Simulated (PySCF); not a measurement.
Cost against size for one kind of job: PySCF, TDDFT CAM-B3LYP/def2-SVPD, vertical, gas phase, core orbitals frozen in the response; work: 8 singlets by full TDDFT, 3 Tamm–Dancoff triplets, polarisability. Hardware: one thread of an Arm Neoverse N1, on a shared host. Times come from a shared host and carry two figures at best. Peak memory is the resident size of the whole Python process, interpreter and libraries included.

| species (SMILES) | atoms | electrons | basis functions | SCF cycles | wall time | peak memory |
| --- | --- | --- | --- | --- | --- | --- |
| CC(=O)C#C[SiH2]P | 14 | 68 | 207 | 14 | 74 s | 0.94 GiB |
| O=CO[CH2][GeH2][SeH] | 12 | 100 | 213 | 13 | 89 s | 1.0 GiB |
| C=C1C[O][Ge@@H]([PH2])[CH2]1 | 16 | 88 | 237 | 12 | 2.1 min | 1.1 GiB |
| C#CC1=CS[C@@H](F)[SiH2]C1 | 16 | 82 | 250 | 14 | 2.3 min | 1.2 GiB |
| C#CC1=CS[C@H](F)C[SiH2]1 | 16 | 82 | 250 | 14 | ? | ? |
| C#CC1=CS[Si@H](F)CC1 | 16 | 82 | 250 | 13 | 2.2 min | 1.2 GiB |
| C#C[C@@H]1C[Si@@H](F)CC1=S | 16 | 82 | 250 | 14 | 2.3 min | 1.2 GiB |

Task: Estimate the withheld figures.

Result: `C#CC1=CS[C@H](F)C[SiH2]1`: 2.3 min, 1.1 GiB.
